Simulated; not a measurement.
Effect of the nuclear size on the actinium ion Ac2+, [Rn] 7s1. Method: Dirac Kohn-Sham, exchange-only LDA, spin-unpolarised, spherical densities, finite nucleus; Fermi nuclear charge, rms radius 5.6697 fm; computed with a radial shooting solver on a logarithmic mesh with Libxc functionals. The rms radius is varied about that value; shifts are against it.

rms radius (fm),total energy shift (eV),density at nucleus (e/bohr^3),1s1/2 shift (meV),2s1/2 shift (meV),5p1/2 shift (meV),6s1/2 shift (meV),6p1/2 shift (meV),7s1/2 shift (meV),7p1/2 (empty) shift (meV)
4.5471,-96.7,5.416e+06,-37800,-6170,-0.373,-16.1,1.21,-2.44,0.479
5.4996,-15.3,4.903e+06,-5980,-975,-0.062,-2.55,0.191,-0.386,0.076
5.6697,0,4.825e+06,0.000,0.000,0.000,0.000,0.000,0.000,0.000
6.0496,35.0,4.664e+06,13700,2230,0.147,5.82,-0.436,0.882,-0.173
6.4691,74.8,4.503e+06,29300,4770,0.323,12.5,-0.932,1.89,-0.370

Slopes of the eigenvalues against <r^2> in GHz/fm^2, as finite differences over the two radii next to the reference (eigenvalue slopes, not the field-shift constants of lines): 1s1/2 748000, 2s1/2 122000, 5p1/2 7.99, 6s1/2 319, 6p1/2 -23.9, 7s1/2 48.2, 7p1/2 (empty) -9.47.

Timing: 5 timed runs behind this needed 0.19 to 0.22 s of wall time each (median 0.19 s), on one thread (processor not recorded).
